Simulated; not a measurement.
Program: an electronic-structure code. Geometries: PBE0-D4/def2-TZVP. ΔE: electronic, gas phase. CCSD(T)/CBS is the MP2 limit (def2-TZVPP, def2-QZVPP) plus CCSD(T) − MP2 in def2-TZVPP, frozen cores. This one scheme is used for every species. DFT in def2-TZVPP. B3LYP here is the variant with VWN-RPA as its local correlation; programs differ in this. One conformer a species, not always the lowest. Close contacts that the SMILES don't draw, and that count in the energies: Cl···B 2.22 Å in `B[SiH2]CCl`.

`B[SiH2]CCl` + CH₃NH₂ → `CN[SiH2]CCl` + BH₃  (cleavage of the Si–B bond)

| level | ΔE (kJ/mol) |
| --- | --- |
| PBE0-D4 | -52.5 |
| B3LYP-D4 | -75.5 |
| B2PLYP | -75.9 |
| PBE | -38.5 |
| r2SCAN | -58.6 |
| HF/def2-TZVPP | -117.0 |
| CCSD(T)/def2-TZVPP | -70.9 |
| SCS-MP2/def2-QZVPP | -84.6 |

Problem. What does CCSD(T)/CBS give? (An estimate is asked.)

Solution. Computed: -71.5 kJ/mol. The listed levels differ from it by 19.0, -4.0, -4.4, 33.0, 12.9, -45.5, 0.6, -13.1 kJ/mol.

Largest T1 diagnostic among the species: 0.011.

In def2-TZVPP, CCSD(T) changes the Hartree–Fock value by +46.1 kJ/mol (the triples alone add +7.3 kJ/mol) and MP2 changes it by +40.6 kJ/mol. From PBE to PBE0 (25 % exact exchange), in def2-TZVPP and without D4, ΔE moves by −11.8 kJ/mol.

CCSD(T)/CBS has its own doubt, a few kJ/mol and more with outer-core shells, so smaller differences from it don't rank the levels.

Wall-clock times of runs on species here (4 to 13 atoms): PBE0-D4/def2-TZVPP single point (4 runs), 0.45 to 4.1 s each; CCSD(T)/def2-TZVPP single point (4 runs), 0.85 s to 4.4 min each. They ran on 2 to 4 threads of Arm Neoverse V1 or Arm Neoverse V2 (where recorded). Some hosts were shared with other jobs. The program was a development build.
